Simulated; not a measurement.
The plutonium ion Pu28+, configuration [Kr] 4d10 4f14 5s2 5p4 (the NIST ground configuration). Method: Dirac Kohn-Sham, PBE, spin-unpolarised, spherical densities, finite nucleus; open shells fill j = l - 1/2 first; Fermi nuclear charge, rms radius 5.8948 fm; computed with a radial shooting solver on a logarithmic mesh with Libxc functionals.

Unscreened Slater integrals over Kohn-Sham orbitals (cm^-1). Large and small components are both included.

integral,value
"F0(5p3/2,5p3/2)",294220
"F2(5p3/2,5p3/2)",158300
"F0(5p3/2,5p1/2)",306130
"G2(5p3/2,5p1/2)",155220
"F0(5p3/2,5s1/2)",308910
"G1(5p3/2,5s1/2)",198910
"F0(5p3/2,4f7/2)",359980
"F2(5p3/2,4f7/2)",117580
"G2(5p3/2,4f7/2)",35059
"G4(5p3/2,4f7/2)",33180
"F0(5p1/2,5p1/2)",320690
"F0(5p1/2,5s1/2)",324020
"G1(5p1/2,5s1/2)",223750
"F0(5p1/2,4f7/2)",385920
"G4(5p1/2,4f7/2)",41827
"F0(5s1/2,5s1/2)",327540
"F0(5s1/2,4f7/2)",392020
"G3(5s1/2,4f7/2)",46202
"F0(4f7/2,4f7/2)",596380
"F2(4f7/2,4f7/2)",310930
"F4(4f7/2,4f7/2)",201600
"F6(4f7/2,4f7/2)",147070

Cost: the calculation behind this took 0.14 s of wall time on one thread (processor not recorded).
